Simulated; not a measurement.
All-electron atom: Lr in [Rn] 5f14 7s2 7p1. All-electron calculation, non-relativistic Kohn-Sham, LDA (Slater exchange, Perdew-Zunger correlation), spin-polarised, spherical densities, point nucleus; open shells are filled with parallel spins first (spin-orbit coupling, left out, can overturn this in heavy ions); relativity is left out, which matters for an element this heavy. Program: a radial shooting solver on a logarithmic mesh with Libxc functionals.

Unscreened Slater integrals over Kohn-Sham orbitals (cm^-1). They are taken over the spin-up orbitals.

integral,value
"F0(7p,7p)",39361
"F2(7p,7p)",21359
"F0(7p,7s)",43522
"G1(7p,7s)",27536
"F0(7p,5f)",51616
"F2(7p,5f)",5618.9
"G2(7p,5f)",1349.9
"G4(7p,5f)",1193.5
"F0(7p,6p)",50113
"F2(7p,6p)",10374
"G0(7p,6p)",1723.5
"G2(7p,6p)",2363.3
"F0(7s,7s)",49950
"F0(7s,5f)",64766
"G3(7s,5f)",2067.4
"F0(7s,6p)",62189
"G1(7s,6p)",4050.2
"F0(5f,5f)",216310
"F2(5f,5f)",108210
"F4(5f,5f)",71138
"F6(5f,5f)",52449
"F0(5f,6p)",145610
"F2(5f,6p)",55340
"G2(5f,6p)",27404
"G4(5f,6p)",21343
"F0(6p,6p)",122530
"F2(6p,6p)",67039

Derived for the open shells (J is the average intra-shell exchange parameter used in DFT+U). 7p: J = F2/5 = 4272 cm^-1.

Time and hardware: the run behind this took 0.28 s of wall time on one thread (processor not recorded).
